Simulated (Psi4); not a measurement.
The Psi4 input:
```
memory 2 GB

molecule {
1 1
  Si    1.62280007    0.32618067   -0.17623239
  C     0.09040904   -0.65242915   -0.48398926
  Si   -1.58603778   -0.01079741    0.38995430
  H     2.51182402    0.05970320    0.94661269
  H     2.00416292    1.46640307   -0.99879399
  H    -0.13260622   -0.69193655   -1.55384696
  H     0.22063429   -1.68534582   -0.14905943
  H    -2.60247708   -0.97497741   -0.00818832
  H    -1.78291980    1.33434507   -0.14118041
  H    -1.27574459   -0.00898211    1.81628538
}

set basis 3-21g

energy('fno-ccsd(t)')
print_variables()
```

Task: Give the coupled-cluster correlation energy (without the perturbative part) at the level FNO-CCSD(T)/3-21G in Psi4.

Result: -0.2485 Eh

Task: What total energy does FNO-CCSD(T)/3-21G give?

Result: -616.4755 Eh

Task: Predict the nuclear repulsion energy from FNO-CCSD(T)/3-21G.

Result: 139.7664 Eh

Task: Predict the number of basis functions from FNO-CCSD(T)/3-21G.

Result: 49
